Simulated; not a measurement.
C3HF, SMILES `C#C[C]F` (charge 0, multiplicity 3).

Cartesian coordinates (Å):
```xyz
5

C      0.7592    -0.4467     0.8590
C      0.0616    -0.0477    -0.0774
C     -0.5599     0.2780    -1.2016
F     -1.6097     0.9960    -1.4708
H      1.3488    -0.7796     1.6802
```
Charge 0, spin multiplicity 3.

Question: Give the natural occupations of the active orbitals, the CASSCF energy and the corrected energy for the program with frozen-core fic-MRCISD+Q@CASSCF(6e,6o)/cc-pVTZ // PBE0-D3(BJ)/def2-TZVP.

Answer: 
The natural occupations is 1.93, 1.92, 1.00, 1.00, 0.07, 0.07, the CASSCF energy is -213.5904 Ha and the corrected energy comes out as -214.2045 Ha. The weight of the reference comes out as 0.889.
